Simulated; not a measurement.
Np VIII, configuration [Hg] 5f(5/2: 1, 7/2: 0) 6p(1/2: 1, 3/2: 4).

Calculated with a radial shooting solver on a logarithmic mesh with Libxc functionals: Dirac Kohn-Sham, PBE, spin-unpolarised, spherical densities, finite nucleus; Fermi nuclear charge, rms radius 5.7436 fm.

Energy parts (eV):
total: -785031.65
kinetic: 965652.02
electron-nucleus: -2021683.77
Hartree: 284187.37
exchange-correlation: -13187.26

Orbitals (lengths in bohr, moments of r in powers of bohr; <r^-3> diverges for s and p1/2; r(90%) holds 90 % of the orbital's charge):
orbital  occ.  eigenvalue (eV)  <r^-3>      <r>  r(90%)
1s1/2       2        -118829.0       -  0.01344  0.0249
2s1/2       2        -22363.57       -  0.05562  0.0881
2p1/2       2        -21599.35       -  0.04494  0.0762
2p3/2       4        -17560.92   36750  0.05531  0.0899
3s1/2       2        -5737.765       -   0.1448   0.214
3p1/2       2        -5384.749       -   0.1359   0.206
3p3/2       4        -4451.645    9159   0.1545   0.232
3d3/2       4        -3885.876    1631   0.1332   0.207
3d5/2       6        -3697.640    1248   0.1387   0.214
4s1/2       2        -1542.505       -   0.3145   0.451
4p1/2       2        -1381.865       -   0.3125   0.453
4p3/2       4        -1137.120    2432   0.3492   0.504
4d3/2       4        -879.5919   407.3   0.3455   0.512
4d5/2       6        -834.6968   303.0   0.3564   0.527
4f5/2       6        -496.2473   75.33   0.3445   0.533
4f7/2       8        -484.4252   70.41   0.3499   0.541
5s1/2       2        -417.1717       -   0.6519   0.919
5p1/2       2        -353.9111       -   0.6763   0.961
5p3/2       4        -294.5683   589.5   0.7528    1.07
5d3/2       4        -200.7660   83.48   0.8330    1.21
5d5/2       6        -191.7058   61.52   0.8584    1.24
6s1/2       2        -132.3297       -    1.351    1.89
6p1/2       1        -111.5710       -    1.458    2.05
6p3/2       4         -98.5513   130.1    1.611    2.26
5f5/2       1         -90.2453   9.015    1.136    1.72
5f7/2       0         -88.8817   8.371    1.153    1.75

The highest occupied level is 5f5/2 at -90.245 eV. For comparison, the ionisation energy in NIST's Atomic Spectra Database is 107 eV (theoretical). In exact Kohn-Sham theory the highest level is minus the ionisation energy, but local and semilocal functionals leave it too shallow, through self-interaction and a potential that decays too fast; potentials with the right tail come closer. The density falls to 0.001 e/bohr^3 at r = 3.07 bohr. Summed over all electrons, <r^2> = 36.96 bohr^2, which gives a Langevin (diamagnetic) susceptibility term of -29.3 x 10^-6 cm^3/mol. The electron density at the nucleus is 6.755e+06 e/bohr^3.

Beside tabulated values, note that spin-unpolarised runs miss the spin-polarisation part of the exchange energy of open shells.

Cost: the calculation behind this took 0.17 s on one thread (processor not recorded).
